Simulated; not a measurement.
Dispersion coefficients C6 (hartree bohr^6) between ground-configuration atoms and ions, from the Casimir-Polder integral (3/pi) of alpha_A(iw) alpha_B(iw). All-electron calculation, scalar-relativistic Kohn-Sham, LB94 model potential, spin-unpolarised, spherical densities, finite nucleus; Fermi nuclear charge, rms radius of each element as measured or else 0.836 A^(1/3) + 0.57 fm. Program: a radial shooting solver on a logarithmic mesh with Libxc functionals. Response by self-consistent Sternheimer equations with the Hartree and adiabatic LDA kernel, the relativistic mass of each level held fixed and spin-orbit coupling left out.

\begin{tabular}{lrrrrrrr}
C6 & S & S+ & S2+ & S3+ & S4+ & S5+ & S6+ \\ \hline
S & 137.3 &  &  &  &  &  &  \\
S+ & 86.70 & 55.44 &  &  &  &  &  \\
S2+ & 59.00 & 37.95 & 26.06 &  &  &  &  \\
S3+ & 42.17 & 27.15 & 18.66 & 13.36 &  &  &  \\
S4+ & 31.45 & 20.18 & 13.85 & 9.915 & 7.364 &  &  \\
S5+ & 17.52 & 11.21 & 7.687 & 5.506 & 4.095 & 2.284 &  \\
S6+ & 1.053 & 0.7386 & 0.5363 & 0.3943 & 0.2906 & 0.1687 & 0.03815 \\
\end{tabular}

Static polarisabilities (bohr^3): S ([Ne] 3s2 3p4) 20.06, S+ ([Ne] 3s2 3p3) 11.18, S2+ ([Ne] 3s2 3p2) 7.239, S3+ ([Ne] 3s2 3p1) 5.146, S4+ ([Ne] 3s2) 3.952, S5+ ([Ne] 3s1) 2.282, S6+ ([Ne]) 0.07483. The combination rule 2 Ca Cb / ((alpha_b/alpha_a) Ca + (alpha_a/alpha_b) Cb) gives 27.16 for S+-S3+, against 27.15 from the integral.

Cost: 7 timed runs behind this needed 0.13 to 0.23 s of wall time each (median 0.21 s), on one thread (processor not recorded).
